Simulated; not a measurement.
C₂H₈Cl₂N₂Si₂, SMILES `N[Si@H](Cl)/C=C\[Si@@H](N)Cl`. Total charge 0; spin multiplicity 1. The structure was optimised at the PBE0-D4/def2-TZVP level. It is one conformer, not always the lowest.

```xyz
16

N    -2.067    0.261    0.457
Si   -1.429    0.400   -1.108
Cl   -1.332   -1.400   -2.159
C     0.290    1.117   -1.196
C     1.357    0.958   -0.406
Si    1.524   -0.142    1.078
N     0.456   -1.468    0.940
Cl    3.529   -0.663    1.149
H    -3.064    0.306    0.591
H    -1.611   -0.365    1.104
H    -2.345    1.262   -1.887
H     0.412    1.784   -2.054
H     2.263    1.508   -0.665
H     1.250    0.516    2.376
H     0.366   -2.106    1.716
H     0.401   -1.967    0.062
```

(1) What is the dipole moment at B3LYP/def2-TZVPP? (Best estimate.)

(2) And with PBE, r2SCAN, ωB97M-V? (Estimate.)

(3) Give the Mulliken charges with B3LYP, PBE, r2SCAN in def2-TZVPP. (An estimate is asked.)

## Answers

(1) The program gave: 1.97 D, with components (-1.61, 0.04, 1.14) D in this frame, pointing from negative to positive charge.

(2) The program gave: PBE 1.95 D, r2SCAN 1.99 D, ωB97M-V 1.96 D.

(3) Computed: 
| atom | B3LYP | PBE | r2SCAN |
| --- | --- | --- | --- |
| N1 | -0.38 | -0.36 | -0.43 |
| Si2 | 0.56 | 0.45 | 0.60 |
| Cl3 | -0.29 | -0.26 | -0.29 |
| C4 | -0.19 | -0.16 | -0.18 |
| C5 | -0.21 | -0.16 | -0.20 |
| Si6 | 0.55 | 0.45 | 0.59 |
| N7 | -0.41 | -0.39 | -0.46 |
| Cl8 | -0.27 | -0.24 | -0.27 |
| H9 | 0.14 | 0.15 | 0.16 |
| H10 | 0.14 | 0.15 | 0.16 |
| H11 | -0.08 | -0.07 | -0.09 |
| H12 | 0.11 | 0.10 | 0.09 |
| H13 | 0.11 | 0.10 | 0.08 |
| H14 | -0.07 | -0.07 | -0.08 |
| H15 | 0.14 | 0.15 | 0.16 |
| H16 | 0.15 | 0.17 | 0.17 |

B3LYP here is the variant with VWN-RPA as its local correlation; programs differ in this.

Wall-clock times of runs on this molecule (16 atoms): PBE0-D4/def2-TZVPP single point, 17 s; B97M-V/def2-TZVPP single point, 20 s; wB97M-V/def2-TZVPP single point, 31 s; PBE0-D4/def2-TZVP relaxation, 2.6 min; PBE0-D4/def2-TZVP vibrational analysis, 3.2 min. They ran on one NVIDIA H100 GPU, with 3 threads (processor not recorded). Some GPUs were shared, and the program was a development build.
